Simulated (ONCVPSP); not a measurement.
# An odd input for ONCVPSP 4.0.1 (Am (Z = 95))

Command:

```bash
oncvpsp.x < Am.dat > Am.out
```

Input:

```
# ATOM AND REFERENCE CONFIGURATION
# atsym  z   nc   nv     iexc    psfile
  Am 95.00   14    3        4      upf
#
#   n    l    f
    1    0    2.00
    2    0    2.00
    2    1    6.00
    3    0    2.00
    3    1    6.00
    3    2   10.00
    4    0    2.00
    4    1    6.00
    4    2   10.00
    4    3   14.00
    5    0    2.00
    5    1    6.00
    5    2   10.00
    5    3    6.00
    6    0    2.00
    6    1    6.00
    6    2    1.00
#
# PSEUDOPOTENTIAL AND OPTIMIZATION
# lmax
    2
#
#   l,   rc,      ep,       ncon, nbas, qcut
    0    0.30    0.00    3    6    5.10
    1    1.70    0.00    5    8    5.80
    2    3.45    0.00    4    9    4.00
#
# LOCAL POTENTIAL
# lloc, lpopt,  rc(5),   dvloc0
    4    1    1.45    1.00
#
# VANDERBILT-KLEINMAN-BYLANDER PROJECTORs
# l, nproj, debl
    0    2    1.30
    1    1    3.70
    2    2    1.30
#
# MODEL CORE CHARGE
# icmod, fcfact, rcfact
    3    3.75    1.25
#
# LOG DERIVATIVE ANALYSIS
# epsh1, epsh2, depsh
   -4.00    5.00    0.02
#
# OUTPUT GRID
# rlmax, drl
    6.00    0.01
#
# TEST CONFIGURATIONS
# ncnf
    4
# nvcnf
#   n    l    f
    4
    6    0    2.00
    6    1    6.00
    6    2    1.00
    7    0    2.00
#
    4
    6    0    2.00
    6    1    6.00
    6    2    1.00
    7    0    1.00
#
    3
    6    0    2.00
    6    1    6.00
    6    2    0.00
#
    4
    6    0    2.00
    6    1    6.00
    6    2    2.00
    7    0    1.00
#
```

This is an input that runs to its end, with one change: rc of l = 0 set to 0.30 bohr. The unchanged file is no sound one. Note: no bound ghost flagged; GHOST(+) flagged for s at 87.0 eV.

**Question.** How does the run end?

**Answer.** The program refuses the input: "test_data: rc < rc(lloc) for l = 0. Not allowed.".

```
ONCVPSP  (Optimized Norm-Conservinng Vanderbilt PSeudopotential)
scalar-relativistic version 4.0.1

test_data: rc < rc(lloc) for l = 0.  Not allowed.
ERROR: test_data found   1 ERROR; stopping
```
